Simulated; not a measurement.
Reactions of CH7BOSi, SMILES `OCB[SiH3]`.

Isolated molecules relaxed with PBE0-D4/def2-TZVP; ΔE leaves out vibrations. CBS: MP2 limit from def2 TZ/QZ plus the TZ coupled-cluster correction, frozen cores. This one scheme is used for every species. Elements past krypton have def2 core potentials. For In outer-core shells are correlated without core-valence functions, which leaves a few kJ/mol of doubt a bond. Each species was taken in one conformer, which may not be the lowest. Close contacts that the SMILES don't draw, and that count in the energies: O···B 1.68 Å in `BCO`.

**Question.** Order these by ΔE at CCSD(T)/CBS, lowest first. (Best estimate.)
A. `OCB[SiH3]` + `B[SiH2]C` → `B[SiH](C)B[SiH3]` + CH₃OH
B. `OCB[SiH3]` + aluminium trichloride → `OCBCl` + `[SiH3][Al]([Cl])[Cl]`
C. `OCB[SiH3]` + `S[SiH2]Cl` → `[SiH3]S[SiH2]Cl` + `BCO`
D. `OCB[SiH3]` + `CN[SiH3]` → `CN([SiH3])B[SiH3]` + CH₃OH
E. `OCB[SiH3]` + `CB[SiH](C)F` → `C[SiH](F)B[SiH3]` + `CBCO`
F. `OCB[SiH3]` + `C[CH2][InH2]` → `CBCO` + `[SiH3][CH2][InH2]`
G. `OCB[SiH3]` + H₂O → `OB[SiH3]` + CH₃OH

**Answer.** D (-145.2 kJ/mol), G (-132.5 kJ/mol), F (-95.0 kJ/mol), C (-81.5 kJ/mol), E (-10.4 kJ/mol), A (+7.5 kJ/mol), B (+20.8 kJ/mol).

Largest T1 diagnostic: 0.015, for `B[SiH](C)B[SiH3]`.

Wall times of runs on species here (3 to 15 atoms): PBE0-D4/def2-TZVP relaxation (19 runs), 0.8 to 96 s each; PBE0-D4/def2-TZVP vibrational analysis (15 runs), 0.8 s to 3.5 min each. They ran on 2 to 4 threads of various AMD EPYC, Arm Neoverse and Intel Xeon processors (where recorded). Some hosts were shared, and the program was a development build.
